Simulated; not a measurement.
Ionisation ladder of cobalt, from Co to Co5+. Each ion is in the ground configuration listed by NIST, and IE = E(next ion) - E(this ion). All-electron calculation, scalar-relativistic Kohn-Sham, PBE, spin-polarised, spherical densities, point nucleus; open shells are filled with parallel spins first. Program: a radial shooting solver on a logarithmic mesh with Libxc functionals.

species,configuration,E (hartree),"IE, Delta-SCF (eV)",-e(HOMO) (eV),HOMO,<r> HOMO (bohr),"IE, NIST (eV)",kind,error (eV)
Co,[Ar] 3d7 4s2,-1393.22516,7.733,5.175,4s down,2.97,7.881,exp.,-0.148
Co+,[Ar] 3d8,-1392.94096,17.976,11.246,3d down,1.17,17.084,exp.,+0.892
Co2+,[Ar] 3d7,-1392.28035,33.622,25.291,3d down,1.04,33.5,semi-emp.,+0.122
Co3+,[Ar] 3d6,-1391.04478,51.988,42.404,3d down,0.960,51.3,semi-emp.,+0.718
Co4+,[Ar] 3d5,-1389.13424,79.621,68.286,3d up,0.869,79.5,semi-emp.,+0.121
Co5+,[Ar] 3d4,-1386.20823,103.62,91.304,3d up,0.823,102.0,semi-emp.,+1.6

Reference values: NIST Atomic Spectra Database (exp. = measured, semi-emp. = semi-empirical, theory = theoretical value adopted there). Errors are taken from the NIST values before rounding. The ionisation energy per charge of the ion left behind rises most, in proportion, at Co2+ ([Ar] 3d7), from 8.988 to 11.207 eV. Against the entries that are not theoretical the mean signed error is +1.1 % and the largest +5.2 %. Open shells are spherical and high-spin; term and fine-structure splittings are not resolved.

Run times: 7 timed runs behind this took 0.13 to 4.8 s of wall time each (median 0.15 s), on one thread (processor not recorded).
